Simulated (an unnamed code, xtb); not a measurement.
## C4H2FNO3: which of two isomers lies lower

We compare a, `N#C[C@@H]1OC(=O)O[C@@H]1F`, a singlet, with b, `O=C(O)c1cnc(F)o1`, a singlet. Both are isolated molecules in the gas phase, relaxed with PBE-D3(BJ)/def2-SVP; the shapes shown needn't be the lowest conformers.

a (Å):

```xyz
11

C     2.0099    2.6512    1.2097
C     1.3393    1.6558    0.3748
C     0.3725   -0.3732    0.8044
C     2.2737    0.5089   -0.1169
F     3.3456    0.3617    0.7166
N     2.5351    3.4710    1.8576
O     0.3249    0.9619    1.1069
O    -0.3998   -1.1978    1.1796
O     1.4463   -0.6125   -0.0412
H     0.8720    2.1677   -0.4966
H     2.6429    0.6349   -1.1545
```

b (Å):

```xyz
11

C    -0.4921    1.0940   -0.6359
C     0.4378    0.8114    0.4631
C     0.7368    1.5145    1.6110
C     1.9127   -0.2234    1.6194
F     2.7425   -1.1981    1.8771
N     1.6901    0.8324    2.3450
O    -1.1893    2.0935   -0.6714
O    -0.4857    0.1324   -1.5892
O     1.2196   -0.3372    0.4754
H    -1.1376    0.4300   -2.2604
H     0.3114    2.4711    1.9361
```

Quicker runs give these differences E(b) − E(a): GFN2-xTB −17.5 kcal/mol; HF/STO-3G +18.9 kcal/mol (at GFN2-xTB geometries); r2SCAN-D4/def2-SVP −14.7 kcal/mol (at GFN2-xTB geometries).

Question: Estimate E(b) − E(a) at the level CCSD(T)/def2-SVP + ΔMP2/def2-TZVPP.

Answer: Calculated at CCSD(T)/def2-SVP + ΔMP2/def2-TZVPP: E(b) − E(a) = −4.0 kcal/mol, so structure b lies lower.

How the difference moves with the method:

```csv
level,geometry,E(b) − E(a) (kcal/mol),departure from the last row (kcal/mol),"job, with rough time for the two"
GFN2-xTB,GFN2-xTB,−17.5,−13.6,optimisation
HF/STO-3G,GFN2-xTB,+18.9,+22.9,"single point, 0.42 s"
r2SCAN-D4/def2-SVP,GFN2-xTB,−14.7,−10.7,"single point, 3.6 s"
PBE-D3(BJ)/def2-SVP,PBE-D3(BJ)/def2-SVP,−14.9,−11.0,"optimisation, 25 s"
HF/def2-SVP,PBE-D3(BJ)/def2-SVP,−1.8,+2.2,part of the CCSD(T) run
MP2/def2-SVP,PBE-D3(BJ)/def2-SVP,−5.0,−1.0,part of the CCSD(T) run
CCSD(T)/def2-SVP,PBE-D3(BJ)/def2-SVP,−4.1,−0.1,single point
CCSD(T)/def2-SVP + ΔMP2/def2-TZVPP,PBE-D3(BJ)/def2-SVP,−4.0,,"single point, 92 s"
```

As drawn, b has 1 C∷C, 2 C∷N, 2 C∷O, 1 O–H in place of 1 C≡N, 1 C–C, 3 C–O, 1 C–H (∷ is an aromatic bond). Structure a has a 5-membered ring, b a 5-membered ring (with an aromatic ring).

HF/STO-3G puts the two in the other order. The largest departure from CCSD(T)/def2-SVP + ΔMP2/def2-TZVPP is that of HF/STO-3G, 22.9 kcal/mol. The last row adds to CCSD(T) the change of the MP2 difference between the two basis sets, here +0.1 kcal/mol.

With thermal terms from frequencies at re-optimised GFN2-xTB minima (ideal gas, soft modes damped towards free rotors, one conformer each, 298.15 K, 1 atm): on the last row, ΔE + ΔZPE = −3.6, ΔH = −3.6, ΔG = −3.4 kcal/mol.

The correlated steps freeze 9 core orbitals. Mirror images aren't counted in ΔG. Programs: unnamed code, xtb 6.7.1; the last row on 4 threads of Arm Neoverse V1 on a shared host.
